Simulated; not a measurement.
Reactions of `O=C([SiH3])[SeH]`.

Calculated with an electronic-structure code (gas phase, PBE0-D4/def2-TZVP geometries, no zero-point term in ΔE). CBS: MP2 limit from def2 TZ/QZ plus the TZ coupled-cluster correction, frozen cores. This one scheme is used for every species, atoms too. Functionals use def2-TZVPP. No spin–orbit coupling; open shells (•) take unrestricted orbitals. Spin–orbit coupling would lower the free atoms: a little for C, O, Si; clearly for Se. Elements past krypton have def2 core potentials. For As, Se, Sn outer-core shells are correlated without core-valence functions, so the limit isn't a true one: a few kJ/mol of doubt a bond, and 10 to 20 or more in all where bonds break to atoms. Scalar relativity is left out up to krypton. Each species was taken in one conformer, which may not be the lowest.

| reaction | ωB97M-V (kJ/mol) | MP2/CBS(def2) (kJ/mol) | CCSD/CBS(def2) (kJ/mol) | PBE-D4 (kJ/mol) |
| --- | --- | --- | --- | --- |
| `O=C([SiH3])[SeH]` + H₂O → `O[SiH3]` + `O=C[SeH]` | -95 | -90 | -94 | -78 |
| `O=C([SiH3])[SeH]` + `[NH2][AlH][AlH2]` → `[AlH2][AlH][SeH]` + `NC(=O)[SiH3]` | -74 | -66 | -70 | -67 |
| `O=C([SiH3])[SeH]` + `C[CH2][AlH][SiH3]` → `[SiH3][CH2][AlH][SiH3]` + `CC(=O)[SeH]` | -67 | -68 | -66 | -57 |
| `O=C([SiH3])[SeH]` + `C[O][SnH]([CH3])[SH]` → `C[O][SnH]([CH3])[SeH]` + `O=C([SiH3])S` | -22 | -22 | -22 | -18 |
| `O=C([SiH3])[SeH]` → C• + 4 H• + O• + Se• + Si• | 2644 | 2698 | 2596 | 2723 |
| `O=C([SiH3])[SeH]` → `O[SiH]1C[Se]1` | -211 | -236 | -221 | -184 |
| `O=C([SiH3])[SeH]` → `[SeH]C1O[SiH2]1` | 16 | 7 | 15 | 33 |
| `O=C([SiH3])[SeH]` + `[SiH3]S` → `O=C([SiH3])S[SiH3]` + H₂Se | -12 | -9 | -7 | -6 |
| `O=C([SiH3])[SeH]` + `[AsH3]` → `O=C([SiH3])[AsH2]` + H₂Se | 22 | 26 | 20 | 30 |
| `O=C([SiH3])[SeH]` + `C[SiH](N)S` → `C[SiH](S)N[SiH3]` + `O=C[SeH]` | -67 | -67 | -67 | -54 |

Question: Give the CCSD(T)/CBS values in the same order. (Best estimate.)

Answer: Computed: -88, -65, -64, -20, 2654, -216, 17, -9, 23, -64 kJ/mol.

Largest T1 diagnostic: 0.017, for `O=C([SiH3])S`.

Wall-clock times of runs on species here (3 to 14 atoms): PBE-D4/def2-TZVPP single point (22 runs), 0.25 to 4.8 s each on 2 to 4 threads, plus one NVIDIA H100 GPU for 3 of the runs; B97M-V/def2-TZVPP single point (12 runs), 0.55 to 13 s each on 2 to 4 threads; PBE0-D4/def2-TZVP relaxation (22 runs), 0.8 s to 2.7 min each on 2 to 4 threads, plus one NVIDIA H100 GPU for 3 of the runs; PBE0-D4/def2-TZVP vibrational analysis (12 runs), 0.8 s to 2.4 min each on 2 to 4 threads. They ran on various AMD EPYC and Arm Neoverse processors (where recorded). Some hosts and some GPUs were shared, and the program was a development build.
